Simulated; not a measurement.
Consider the formal exchange of groups at a C–C bond: `CC(C)C(C)C(C)C` + GeH₄ → `C[CH](C)[GeH3]` + `CCC(C)C`.

Computed with an electronic-structure code on PBE0-D4/def2-TZVP structures; ΔE is electronic, products minus reactants. CBS: MP2 limit from def2 TZ/QZ plus the TZ coupled-cluster correction, frozen cores. Functionals use def2-TZVPP. For Ge outer-core shells are correlated without core-valence functions, which leaves a few kJ/mol of doubt a bond. Scalar relativity is left out up to krypton. Each species was taken in one conformer, which may not be the lowest.

`CC(C)C(C)C(C)C`:

Z-matrix (Å, degrees):
```
C
C 1 1.525
H 1 1.093 2 110.1
H 1 1.090 2 113.0 3 120.4
H 1 1.093 2 111.1 3 -118.6
C 2 1.546 1 114.9 3 -172.9
C 2 1.524 1 109.3 3 62.2
H 2 1.098 1 107.7 3 -54.1
C 6 1.523 2 112.8 1 -37.7
C 6 1.540 2 113.0 1 92.8
H 6 1.098 2 105.7 1 -153.6
H 7 1.095 2 110.9 1 66.6
H 7 1.093 2 111.3 1 -52.8
H 7 1.093 2 111.4 1 -173.4
H 9 1.092 6 112.3 2 70.1
H 9 1.091 6 111.3 2 -169.1
H 9 1.093 6 110.9 2 -50.0
C 10 1.523 6 111.6 2 171.6
C 10 1.523 6 115.0 2 -62.1
H 10 1.098 6 105.4 2 55.6
H 18 1.093 10 110.7 6 -169.1
H 18 1.094 10 111.5 6 -49.0
H 18 1.093 10 111.5 6 71.5
H 19 1.091 10 112.1 6 62.5
H 19 1.094 10 111.7 6 -59.0
H 19 1.093 10 110.2 6 -178.0
```

GeH₄:

Z-matrix (Å, degrees):
```
Ge
H 1 1.534
H 1 1.534 2 109.5
H 1 1.534 2 109.5 3 -120.0
H 1 1.534 2 109.5 3 120.0
```

`C[CH](C)[GeH3]`:

```xyz
14

C     1.164   -0.869    0.487
C    -0.240   -0.376    0.163
C    -0.570   -0.546   -1.313
Ge   -0.469    1.498    0.721
H     1.395   -0.785    1.551
H     1.282   -1.920    0.203
H     1.920   -0.298   -0.062
H    -0.961   -0.951    0.755
H     0.110    0.040   -1.941
H    -1.590   -0.230   -1.546
H    -0.469   -1.593   -1.617
H    -1.902    1.984    0.428
H     0.520    2.390   -0.057
H    -0.190    1.657    2.228
```

`CCC(C)C`:

Cartesian coordinates in Å:
```
C 0.030 -0.157 -2.070
C 0.644 0.322 -0.765
C 0.067 -0.331 0.490
C 0.852 0.098 1.720
C -1.413 -0.026 0.669
H -1.029 0.102 -2.143
H 0.534 0.291 -2.929
H 0.113 -1.244 -2.167
H 0.528 1.410 -0.679
H 1.723 0.134 -0.787
H 0.178 -1.418 0.378
H 0.477 -0.390 2.623
H 0.773 1.180 1.871
H 1.913 -0.146 1.622
H -2.014 -0.389 -0.167
H -1.576 1.054 0.754
H -1.801 -0.490 1.579
```

| level | ΔE (kJ/mol) |
| --- | --- |
| BLYP-D4 | -29.6 |
| PBE0-D4 | -27.9 |

(1) What does CCSD(T)/CBS give? (Estimate.)

Largest T1 diagnostic among the species: 0.012.

Answers

(1) Computed: -28.0 kJ/mol. The listed levels differ from it by -1.6, 0.1 kJ/mol.

From BLYP to BHLYP (50 % exact exchange), in def2-TZVPP and without D4, ΔE moves by +10.3 kJ/mol. In def2-TZVPP, CCSD(T) changes the Hartree–Fock value by +18.4 kJ/mol (the triples alone add +3.1 kJ/mol) and MP2 changes it by +17.3 kJ/mol.

CCSD(T)/CBS has its own doubt, a few kJ/mol and more with outer-core shells, so smaller differences from it don't rank the levels.

Wall times of runs on species here (5 to 26 atoms): BLYP-D4/def2-TZVPP single point (4 runs), 0.6 to 22 s each on 2 to 6 threads, plus one NVIDIA H100 GPU for 2 of the runs; PBE0-D4/def2-TZVPP single point (4 runs), 0.7 to 21 s each on 2 to 6 threads, plus one NVIDIA H100 GPU for 2 of the runs; CCSD(T)/def2-TZVPP single point (4 runs), 2.8 to 34 s each on 2 to 6 threads, plus one NVIDIA H100 GPU for 3 of the runs; PBE0-D4/def2-TZVP relaxation (4 runs), 2.5 to 56 s each on 2 to 6 threads, plus one NVIDIA H100 GPU for 2 of the runs; PBE0-D4/def2-TZVP vibrational analysis (2 runs), 17 s to 12 min each on 2 threads. The processor was AMD EPYC 7R13 (where recorded). Some hosts and some GPUs were shared, so the times are rough. The program was a development build.
